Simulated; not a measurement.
A set of 12 reactions (ligand exchange), with CCSD(T)/CBS values in kJ/mol:

```csv
reaction,ΔE
`F[SiH]([SiH3])[SiH3]` + `C[O][Hf]([NH2])([OH])[OH]` → `C[O][Hf]([NH2])([OH])[O][SiH3]` + `F[SiH2][SiH3]`,-119.8
`[GeH3][Al]1[CH2][SiH2]1` + `[NH2][GeH3]` → `[GeH3][NH][GeH3]` + `[CH2]1[AlH][SiH2]1`,33.3
`NC[NH][AlH2]` + `C=C=C=N` → `C=C=C=[N][AlH2]` + `NCN`,-14.4
`BO[SiH](C)F` + `N=C=O` → `C[SiH](F)N=C=O` + `BO`,0.1
`OBN[SiH2]O` + `C[SeH]` → `C[Se][SiH2]O` + `NBO`,-10.0
`C[SiH2]BO[SiH3]` + HCl → `C[SiH2]BCl` + `O[SiH3]`,34.4
`O[SiH2][CH2][GaH2]` + `[CH3][Al]([OH])[SeH]` → `[CH3][Al]([OH])[Se][GaH2]` + `C[SiH2]O`,-125.8
`CO[CH2][AlH2]` + `N=CS` → `[AlH2]/[N]=C\S` + `COC`,-112.2
`BO[SiH](C)F` + `N[SiH3]` → `C[SiH](F)N[SiH3]` + `BO`,25.8
`CC[Si]O[SiH3]` + `C=CNC` → `C=CN(C)[SiH3]` + `CC[Si]O`,37.2
`[BH2][GaH2]` + H–F → `[F][GaH2]` + BH₃,-102.6
`F[SiH](Cl)[GeH3]` + `OC(O)F` → `OC(F)[O][GeH3]` + `F[SiH2]Cl`,-22.8
```

Isolated molecules relaxed with PBE0-D4/def2-TZVP; ΔE leaves out vibrations. CCSD(T)/CBS is the MP2 limit (def2-TZVPP, def2-QZVPP) plus CCSD(T) − MP2 in def2-TZVPP, frozen cores. This one scheme is used for every species. Functionals use def2-TZVPP. def2 core potentials past Kr. For Ga, Ge, Hf, Se outer-core shells are correlated without core-valence functions, which leaves a few kJ/mol of doubt a bond. Scalar relativity is left out up to krypton. One conformer a species, not always the lowest. Close contacts that the SMILES don't draw, and that count in the energies: Ga···O 2.24 Å in `O[SiH2][CH2][GaH2]`; Ga···O 2.10 Å in `[CH3][Al]([OH])[Se][GaH2]`.

Give the mean, mean absolute and largest difference (level minus CCSD(T)/CBS, kJ/mol) for: PBE-D4, B2PLYP, r2SCAN, PBE0, HF/def2-TZVPP, SCS-MP2/def2-TZVPP, CCSD/def2-TZVPP, CCSD(T)/def2-TZVPP, HF/def2-QZVPP, MP2/def2-QZVPP, SCS-MP2/def2-QZVPP, HF/CBS(def2), MP2/CBS(def2), CCSD/CBS(def2). (Estimate.)

Computed: 
| level | mean | mean absolute | largest |
| --- | --- | --- | --- |
| PBE-D4 | 3.2 | 8.5 | 29.2 |
| B2PLYP | -2.7 | 4.8 | -16.6 |
| r2SCAN | -0.6 | 4.6 | 8.8 |
| PBE0 | 1.9 | 6.1 | 18.0 |
| HF/def2-TZVPP | -6.3 | 15.6 | -32.2 |
| SCS-MP2/def2-TZVPP | -5.4 | 7.0 | -18.7 |
| CCSD/def2-TZVPP | -0.9 | 3.4 | -7.7 |
| CCSD(T)/def2-TZVPP | -1.0 | 2.4 | -6.1 |
| HF/def2-QZVPP | -6.4 | 16.5 | -34.7 |
| MP2/def2-QZVPP | -4.9 | 4.9 | -9.6 |
| SCS-MP2/def2-QZVPP | -4.9 | 6.2 | -16.6 |
| HF/CBS(def2) | -6.4 | 16.6 | -35.0 |
| MP2/CBS(def2) | -4.5 | 4.5 | -6.9 |
| CCSD/CBS(def2) | 0.1 | 1.4 | 3.7 |

The largest T1 diagnostic in the set is 0.018, for `N=C=O` (customary mark 0.02).

CCSD(T)/CBS is a level of theory with its own doubt, and the functionals carry their triple-zeta basis error, so these figures describe this set and don't rank the functionals.

Wall times of runs on species here (2 to 16 atoms): PBE-D4/def2-TZVPP single point (46 runs), 0.2 to 9 s each on 2 to 4 threads, plus one NVIDIA H100 GPU for 3 of the runs; CCSD(T)/def2-QZVPP single point (11 runs), 0.75 to 49 s each on 2 to 4 threads, plus one NVIDIA H100 GPU for 5 of the runs; PBE0-D4/def2-TZVP relaxation (46 runs), 0.65 s to 2.1 min each on 2 to 4 threads, plus one NVIDIA H100 GPU for 4 of the runs; PBE0-D4/def2-TZVP vibrational analysis (39 runs), 1.2 s to 3.8 min each on 2 to 4 threads, plus one NVIDIA H100 GPU for 4 of the runs. They ran on various AMD EPYC, Arm Neoverse and Intel Xeon processors (where recorded). Some hosts and some GPUs were shared with other jobs. The program was a development build.
